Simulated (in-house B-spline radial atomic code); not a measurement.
Orbital energies and mean radii along the 84-electron series, configuration [Xe] 4f14 5d10 5f4 6s2. The effective charge is n√(-2ε), a non-relativistic measure. Computed with a B-spline radial code for spherical atoms: non-relativistic Hartree-Fock, average of the configuration, point nuclei.

For ions that NIST doesn't list, the configuration is carried over from the isoelectronic series.

This level leaves out relativity, spin-orbit splitting included, which matters for heavy ions.

| ion | Z | energy of 4f (Eh) | mean radius of 4f (bohr) | energy of 4d (Eh) | mean radius of 4d (bohr) | energy of 6s (Eh) | mean radius of 6s (bohr) | energy of 5s (Eh) | mean radius of 5s (bohr) | effective charge of 4f |
| --- | --- | --- | --- | --- | --- | --- | --- | --- | --- | --- |
| Es15+ | 99 | -33.806 | 0.30422 | -48.555 | 0.3222 | -9.9342 | 1.2558 | -22.675 | 0.65988 | 32.89 |
| Fm16+ | 100 | ? | ? | ? | ? | ? | ? | ? | ? | ? |
| Md17+ | 101 | -38.472 | 0.29377 | -53.766 | 0.31274 | -11.781 | 1.1886 | -25.775 | 0.63644 | 35.087 |
| No18+ | 102 | ? | ? | ? | ? | ? | ? | ? | ? | ? |
| Lr19+ | 103 | -43.412 | 0.28405 | -59.25 | 0.3038 | -13.751 | 1.1291 | -29.052 | 0.61461 | 37.272 |
| Rf20+ | 104 | -45.983 | 0.27944 | -62.093 | 0.29952 | -14.783 | 1.1019 | -30.757 | 0.60425 | 38.359 |
| Db21+ | 105 | ? | ? | ? | ? | ? | ? | ? | ? | ? |
| Sg22+ | 106 | -51.325 | 0.27067 | -67.979 | 0.2913 | -16.936 | 1.0518 | -34.295 | 0.58457 | 40.527 |
| Bh23+ | 107 | -54.096 | 0.26649 | -71.022 | 0.28735 | -18.057 | 1.0286 | -36.129 | 0.57521 | 41.606 |
| Hs24+ | 108 | -56.933 | 0.26245 | -74.13 | 0.2835 | -19.209 | 1.0066 | -38.006 | 0.56614 | 42.683 |
| Mt25+ | 109 | -59.836 | 0.25853 | -77.305 | 0.27976 | -20.39 | 0.98555 | -39.925 | 0.55737 | 43.758 |
| Ds26+ | 110 | -62.805 | 0.25473 | -80.545 | 0.27611 | -21.601 | 0.9655 | -41.886 | 0.54887 | 44.83 |
| Rg27+ | 111 | -65.839 | 0.25104 | -83.851 | 0.27255 | -22.841 | 0.94635 | -43.89 | 0.54063 | 45.9 |
| Cn28+ | 112 | -68.938 | 0.24747 | -87.222 | 0.26909 | -24.111 | 0.92802 | -45.935 | 0.53264 | 46.968 |
| Fl30+ | 114 | -75.332 | 0.24062 | -94.159 | 0.26241 | -26.738 | 0.89363 | -50.152 | 0.51736 | 49.098 |
| Mc31+ | 115 | -78.627 | 0.23734 | -97.725 | 0.25919 | -28.095 | 0.87747 | -52.323 | 0.51006 | 50.16 |
| Lv32+ | 116 | -81.986 | 0.23415 | -101.36 | 0.25604 | -29.482 | 0.86193 | -54.536 | 0.50296 | 51.221 |
| Ts33+ | 117 | -85.41 | 0.23105 | -105.05 | 0.25298 | -30.897 | 0.84699 | -56.79 | 0.49606 | 52.279 |
| Og34+ | 118 | -88.899 | 0.22803 | -108.81 | 0.24998 | -32.342 | 0.83261 | -59.085 | 0.48936 | 53.336 |

(1) Fill in the row of Fm16+.

(2) Fill in the row of No18+.

(3) Fill in the row of Db21+.

(4) How does the screening of 4f change?

Answers

(1) energy of 4f (Eh): -36.105; mean radius of 4f (bohr): 0.2989; energy of 4d (Eh): -51.126; mean radius of 4d (bohr): 0.3174; energy of 6s (Eh): -10.842; mean radius of 6s (bohr): 1.2211; energy of 5s (Eh): -24.203; mean radius of 5s (bohr): 0.64795; effective charge of 4f: 33.99.

(2) energy of 4f (Eh): -40.908; mean radius of 4f (bohr): 0.28883; energy of 4d (Eh): -56.474; mean radius of 4d (bohr): 0.30821; energy of 6s (Eh): -12.751; mean radius of 6s (bohr): 1.158; energy of 5s (Eh): -27.392; mean radius of 5s (bohr): 0.62533; effective charge of 4f: 36.181.

(3) energy of 4f (Eh): -48.621; mean radius of 4f (bohr): 0.27498; energy of 4d (Eh): -65.002; mean radius of 4d (bohr): 0.29535; energy of 6s (Eh): -15.844; mean radius of 6s (bohr): 1.0762; energy of 5s (Eh): -32.504; mean radius of 5s (bohr): 0.59425; effective charge of 4f: 39.444.

(4) Z less the effective charge goes from 66.11 at Z = 99 to 64.66 at Z = 118.

Timing: 19 timed runs behind this took 0.08 to 0.17 s of wall time each (median 0.13 s), on one thread (processor not recorded).
